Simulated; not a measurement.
The gradient vanishes at this geometry of GaH5.

```xyz
6

Ga    -0.4882     0.0000     0.0000
H      0.8983     0.0000     1.0469
H      0.8983     0.0000    -1.0469
H      1.1849     0.0000     0.0000
H     -1.0389     1.4317     0.0000
H     -1.0389    -1.4317     0.0000
```
Charge 0, spin multiplicity 1.

Question: Is this stationary point a minimum or a saddle point for frozen-core MP2/def2-TZVP, restricted? Give the evidence from the Hessian.

Answer: First-order saddle, 1615i cm⁻¹. Modes (cm⁻¹): 1615i, 604, 692, 727, 782, 1149, 1318, 1584, 1888, 2037, 2114, 2131. The lowest imaginary mode moves mainly H4, H2, H3. Stepping along it and relaxing lowers the energy by 29.7 kcal/mol: it ends as a complex of GaH3 + H2 (closest contact Ga1···H4 2.3 Å), SMILES [GaH3].[H][H]; an H2 unit (H2–H4 0.75 Å) sits side-on at Ga1, and the point group is then Cs (very flat minimum (lowest mode 6 cm⁻¹; its symmetry is not resolved)). At the end point: Distances between the pieces and their soft modes are only loosely converged.
